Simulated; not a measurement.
Reactions of C₃H₈AlCl, SMILES `[CH3][AlH][CH2]CCl`.

Program: an electronic-structure code. Geometries: PBE0-D4/def2-TZVP. ΔE: electronic, gas phase. CCSD(T)/CBS is the MP2 limit (def2-TZVPP, def2-QZVPP) plus CCSD(T) − MP2 in def2-TZVPP, frozen cores. This one scheme is used for every species. Functionals use def2-TZVPP. def2 core potentials past Kr. For Ge, Te outer-core shells are correlated without core-valence functions, which leaves a few kJ/mol of doubt a bond. Scalar relativity is left out up to krypton. One conformer a species, not always the lowest. Close contacts that the SMILES don't draw, and that count in the energies: Te···Al 2.86 Å in `[CH3][AlH][CH2][TeH]`; S···Al 2.56 Å in `[CH3][AlH][O]CS`.

```tsv
reaction	r2SCAN-D4 (kcal/mol)	PBE0-D4 (kcal/mol)	ωB97X-V (kcal/mol)	CCSD(T)/CBS(def2) (kcal/mol)
`[CH3][AlH][CH2]CCl` + H₂Te → `[CH3][AlH][CH2][TeH]` + `CCl`	-7.9	-7.5	-5.7	-9.3
`[CH3][AlH][CH2]CCl` + `BO` → `[CH3][AlH][BH]O` + `CCCl`	9.8	8.4	8.8	9.3
`[CH3][AlH][CH2]CCl` + `B[S][GeH3]` → `[CH3][AlH][S][GeH3]` + `BCCCl`	-9.1	-9.4	-10.3	-10.3
`[CH3][AlH][CH2]CCl` + `C=O` → `O=CCCl` + `[CH3][AlH][CH3]`	-7.8	-7.2	-7.2	-6.3
`[CH3][AlH][CH2]CCl` + `COCS` → `[CH3][AlH][O]CS` + `CCCCl`	-49.8	-48.5	-48.1	-49.2
`[CH3][AlH][CH2]CCl` + `[NH2][GeH2][OH]` → `[NH2][GeH]([OH])[CH2]Cl` + `[CH3][AlH][CH3]`	-8.9	-8.5	-8.9	-9.5
```

Largest T1 diagnostic: 0.015, for `C=O`.

Wall times of runs on species here (3 to 13 atoms): PBE0-D4/def2-TZVPP single point (18 runs), 0.25 to 7.5 s each; PBE0-D4/def2-TZVP vibrational analysis (14 runs), 1.5 s to 3.3 min each. They ran on 2 to 4 threads of various AMD EPYC and Arm Neoverse processors (where recorded). Some hosts were shared, and the program was a development build.
